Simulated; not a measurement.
Results of a calculation; reference values are marked as such.
All-electron atom: I3+ in [Kr] 4d8 5s2 5p2 5d2 (not the ground configuration).

Code: a radial shooting solver on a logarithmic mesh with Libxc functionals. Model: Dirac Kohn-Sham, PBE, spin-unpolarised, spherical densities, point nucleus; open shells are shared between the two j in proportion to 2j + 1.

Energy parts (eV):
| part | energy |
|---|---|
| total | -193516.334 |
| kinetic | 205148.878 |
| electron-nucleus | -467706.236 |
| Hartree | 73920.357 |
| exchange-correlation | -4879.333 |

Orbitals (lengths in bohr, moments of r in powers of bohr; r(max) is where P^2 peaks; r(90%) holds 90 % of the orbital's charge):
orbital      occ.  eigenvalue (eV)   r(max)   <1/r>      <r>  r(90%)
1s1/2           2        -33019.99  0.01753   56.84  0.02722  0.0490
2s1/2           2        -5150.392  0.09925   13.27   0.1167   0.181
2p1/2           2        -4835.840  0.07613   13.25  0.09846   0.162
2p3/2           4        -4537.101  0.08093   12.22   0.1041   0.169
3s1/2           2        -1085.698   0.2857   4.733   0.3136   0.461
3p1/2           2        -955.7440   0.2722   4.643   0.3038   0.457
3p3/2           4        -899.4505   0.2828   4.389   0.3153   0.473
3d3/2           4        -670.7436   0.2298   4.244   0.2862   0.450
3d5/2           6        -658.8966   0.2329   4.179   0.2898   0.455
4s1/2           2        -234.4947   0.6777   1.924   0.7317    1.05
4p1/2           2        -188.6318   0.6942   1.820   0.7606    1.11
4p3/2           4        -177.2673   0.7176   1.740   0.7867    1.15
4d3/2         3.2        -102.7681   0.7596   1.515   0.8743    1.32
4d5/2         4.8        -100.8887   0.7675   1.495   0.8837    1.33
5s1/2           2         -55.0610    1.573  0.7726    1.714    2.44
5p1/2    0.666667         -42.5131    1.723  0.6896    1.902    2.73
5p3/2     1.33333         -40.6777    1.780  0.6642    1.964    2.82
5d3/2         0.8         -23.3026    2.259  0.5027    2.564    3.75
5d5/2         1.2         -23.0795    2.279  0.4981    2.586    3.78

The highest occupied level is 5d5/2 at -23.080 eV. Summed over all electrons, <r^2> = 44.61 bohr^2, which gives a Langevin (diamagnetic) susceptibility term of -35.3 x 10^-6 cm^3/mol. The density falls to 0.001 e/bohr^3 at r = 4.11 bohr.

The calculation behind this needed 0.18 s of wall time on one thread (processor not recorded).
